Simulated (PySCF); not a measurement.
A mixed set of molecules. The calculation used TDDFT wB97X-D/def2-SVPD, vertical, gas phase, core orbitals frozen in the response in PySCF 2.14.0, density-fitted response routines. Geometries: PBE0-D3(BJ)/def2-SVP; one conformer of each isolated species. Triplets are in the Tamm–Dancoff approximation. Relativistic effects are left out although some hold elements past zinc.

Problem. Rank by computed lowest singlet excitation energy, lowest first.
A. `[O+]#[C-]->[Cu][F]` (CCuFO)
B. `NC=S` (CH3NS)
C. `[SiH3]CC[SiH2]Cl` (C2H9ClSi2)
D. `[CH3][Ga]([Cl])[Cl]` (CH3Cl2Ga)
E. `O(c1c[se]cn1)C(C)=O` (C5H5NO2Se)

Solution. B (3.40 eV), A (4.35 eV), E (5.13 eV), D (6.34 eV), C (7.47 eV).

```tsv
SMILES	S1 (eV)	first f ≥ 0.01 (nm)	T1 (eV)	f (S1)	HOMO (eV)	LUMO (eV)	S1 mainly
NC=S	3.40	232	3.09	0.000	-8.18	0.61	H→L (100%)
[O+]#[C-]->[Cu][F]	4.35	285	4.05	0.026	-10.45	-0.82	H→L/L+1 (≥94%)
CC(=O)Oc1c[se]cn1	5.13	242	–	0.075	-8.76	0.52	H→L (92%)
[CH3][Ga]([Cl])[Cl]	6.34	177	6.10	0.002	-10.77	0.36	H→L (95%)
[SiH3]CC[SiH2]Cl	7.47	161	–	0.005	-10.29	1.69	H→L (80%)
```

H and L stand for HOMO and LUMO; a dash means that no computed state gives the value. A slash joins orbitals within 0.01 eV of each other, whose weights are summed (≥ marks a lower bound).

- `NC=S`: S1 has the pattern of n→π* at C=S.
- `[O+]#[C-]->[Cu][F]`: for S1 the Löwdin share of copper is 62% in HOMO and 21% in LUMO.
- `CC(=O)Oc1c[se]cn1`: Löwdin shares by element: HOMO carbon 54% or more, selenium 23% (atoms not listed hold the other 22%); LUMO carbon 41% or more, selenium 24%, nitrogen 15% (atoms not listed hold the other 21%).
- `[CH3][Ga]([Cl])[Cl]`: Löwdin shares by element: HOMO chlorine 58%, carbon 21%, gallium 14%; LUMO gallium 52%, chlorine 30%, carbon 12%.
- `[SiH3]CC[SiH2]Cl`: Löwdin shares by element: HOMO carbon 36%, chlorine 19%, silicon 12% or more (atoms not listed hold the other 33%); LUMO chlorine 27%, silicon 27% or more, hydrogen 17% or more (atoms not listed hold the other 29%).

Cost: 5 timed runs behind this (TDDFT wB97X-D/def2-SVPD; inputs of 4 to 14 atoms) needed 15 to 96 s of wall time each (median 31 s), on one thread of Arm Neoverse N1 (where recorded). Some hosts were shared, so the times are rough.
